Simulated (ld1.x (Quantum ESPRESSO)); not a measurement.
## Transferability test, TM potential for einsteinium (Es)

- Element: einsteinium
- Generator: ld1.x (Quantum ESPRESSO) 7.5
- Type: norm-conserving Troullier–Martins (Kleinman–Bylander form)
- Functional: PBEsol
- Relativity: scalar-relativistic
- Frozen core: [Xe] 4f14 5d10
- Valence charge: 21
- Reference configuration: 5f11 6s2 6p6 6d0 7s1.75 7p0 (charge +0.25)
- Partial waves: 6s (bound): rc 1.65 bohr; 6p (bound): rc 2.60 bohr; 6d (bound, empty): rc 3.85 bohr; 5f (bound): rc 1.50 bohr
- Local potential: all-electron potential smoothed inside 1.75 bohr (lloc = -1)
- Core correction: none

Occupied shells without a wave of their own: 7s. They enter only through the test configuration that unscreens the potential.

Energies are relative to the spin-unpolarised reference configuration 5f11 6s2 6p6 6d0 7s1.75 7p0; without spin polarisation the order of configurations can differ from experiment.

| valence configuration | charge | ΔE all-electron (eV) | error AE − PS (meV) |
| --- | --- | --- | --- |
| 5f11 6s2 6p6 6d0 7s2 7p0 | 0 | -1.168 | +39 |
| 5f11 6s2 6p6 6d0 7s1 7p0 | +1 | 5.516 | -159 |
| 5f11 6s2 6p6 6d0 7s1.5 7p0 | +0.5 | 1.496 | -46 |
| 5f10 6s2 6p6 6d1 7s2 7p0 | 0 | 4.502 | +142 |
| 5f11 6s2 6p6 6d0 7s0 7p1 | +1 | 9.934 | -297 |

(1) What are ΔE and the potential's error for 5f10 6s2 6p6 6d0 7s2 7p0?

(2) What are ΔE and the potential's error for 5f11 6s2 6p6 6d0 7s0 7p0?

Levels in the configuration 5f11 6s2 6p6 6d0 7s2 7p0:

```tsv
level	all-electron (eV)	pseudo (eV)
5f	-4.555	-4.526
6s	-58.251	-58.224
6p	-24.586	-24.560
7s	-4.038	-4.177
```

Answers

(1) ΔE = 9.463 eV all-electron; the error (AE − PS) is +260 meV.

(2) ΔE = 17.904 eV all-electron; the error (AE − PS) is -501 meV.

ld1.x printed “convergence not achieved” for 7 of the counted tests; their residual had stalled under 1e-8, short of the target of 1e-14. The 7s level has no wave, so the channel is fitted at the deeper level alone: the likely source of the large errors.

Cost: the run behind this took 4.8 s (wall time) on one thread (processor not recorded).
